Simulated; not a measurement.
Results at the PBE0-D4/def2-TZVP geometry: LUMO energy (B3LYP/def2-TZVPP) -1.50 eV; LUMO energy (PBE0/def2-TZVPP) -1.32 eV; size of the dipole moment (PBE/def2-TZVPP) 4.62 D.

Each molecule was computed in one conformer, which needn't be the lowest.

(1) Which molecule gave them?
A. `CS(=O)(=O)c1ccccc1`
B. `COCOC=O`
C. `CN(C)C(=O)C(C)(C)C`
D. `CC(=O)OC1CCCCC1`

Answers

(1) A. The others give `CN(C)C(=O)C(C)(C)C`: 0.54, 0.81, 3.33; `CC(=O)OC1CCCCC1`: 0.20, 0.50, 1.94; `COCOC=O`: -0.32, -0.01, 2.13.

B3LYP here is the variant with VWN-RPA as its local correlation; programs differ in this.

Wall-clock time of a run on species here: PBE0-D4/def2-TZVP vibrational analysis, 3.2 min. It ran on 4 threads (processor not recorded). Development build of the program.
